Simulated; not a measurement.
The numbers below are computed, except where a source is named.
Species: Po. Configuration: [Xe] 4f13.5 5d8.5 6s2 6p6 (fractional occupations, a model configuration).

Level of theory: scalar-relativistic Kohn-Sham, BLYP, spin-polarised, spherical densities, point nucleus; open shells are filled with parallel spins first (spin-orbit coupling, left out, can overturn this in heavy ions) (a radial shooting solver on a logarithmic mesh with Libxc functionals).

Energy parts (eV):
total: -603789.73
kinetic: 687752.17
electron-nucleus: -1510067.50
Hartree: 229484.49
exchange-correlation: -10958.90

Orbitals (lengths in bohr, moments of r in powers of bohr; r(90%) holds 90 % of the orbital's charge):
| orbital | occ. | eigenvalue (eV) | <r> | <1/r> | r(90%) |
|---|---|---|---|---|---|
| 1s up | 1 | -93319.68 | 0.01553 | 105.4 | 0.0285 |
| 1s down | 1 | -93319.67 | 0.01553 | 105.4 | 0.0285 |
| 2s up | 1 | -16860.61 | 0.06536 | 24.76 | 0.102 |
| 2s down | 1 | -16860.39 | 0.06535 | 24.76 | 0.102 |
| 2p up | 3 | -14380.99 | 0.05967 | 21.54 | 0.0974 |
| 2p down | 3 | -14380.81 | 0.05967 | 21.54 | 0.0974 |
| 3s up | 1 | -4109.477 | 0.1687 | 9.169 | 0.247 |
| 3s down | 1 | -4108.937 | 0.1687 | 9.170 | 0.247 |
| 3p up | 3 | -3403.878 | 0.1711 | 8.241 | 0.256 |
| 3p down | 3 | -3403.316 | 0.1711 | 8.242 | 0.256 |
| 3d up | 5 | -2707.346 | 0.1551 | 7.718 | 0.240 |
| 3d down | 5 | -2706.833 | 0.1551 | 7.719 | 0.240 |
| 4s up | 1 | -971.2236 | 0.3695 | 3.967 | 0.529 |
| 4s down | 1 | -970.2924 | 0.3696 | 3.966 | 0.529 |
| 4p up | 3 | -739.7183 | 0.3947 | 3.553 | 0.571 |
| 4p down | 3 | -738.8379 | 0.3947 | 3.553 | 0.571 |
| 4d up | 5 | -479.1215 | 0.4130 | 3.203 | 0.613 |
| 4d down | 5 | -478.2326 | 0.4131 | 3.202 | 0.613 |
| 4f up | 7 | -193.3347 | 0.4255 | 2.832 | 0.670 |
| 4f down | 6.5 | -192.3744 | 0.4254 | 2.832 | 0.669 |
| 5s up | 1 | -186.4501 | 0.8008 | 1.714 | 1.14 |
| 5s down | 1 | -185.1659 | 0.8003 | 1.716 | 1.13 |
| 5p up | 3 | -119.2739 | 0.9053 | 1.481 | 1.30 |
| 5p down | 3 | -117.9000 | 0.9053 | 1.482 | 1.30 |
| 5d up | 5 | -43.6206 | 1.121 | 1.171 | 1.66 |
| 5d down | 3.5 | -42.3200 | 1.125 | 1.167 | 1.67 |
| 6s up | 1 | -20.8530 | 1.920 | 0.6757 | 2.77 |
| 6s down | 1 | -20.4149 | 1.935 | 0.6693 | 2.79 |
| 6p up | 3 | -7.4938 | 2.540 | 0.5049 | 3.79 |
| 6p down | 3 | -7.3170 | 2.565 | 0.4993 | 3.83 |

The highest occupied level is 6p down at -7.317 eV. The density falls to 0.001 e/bohr^3 at r = 4.66 bohr. Summed over all electrons, <r^2> = 79.30 bohr^2, which gives a Langevin (diamagnetic) susceptibility term of -62.8 x 10^-6 cm^3/mol. Spin moment in Bohr magnetons: 2.

Run time: the calculation behind this needed 0.42 s of wall time on one thread (processor not recorded).
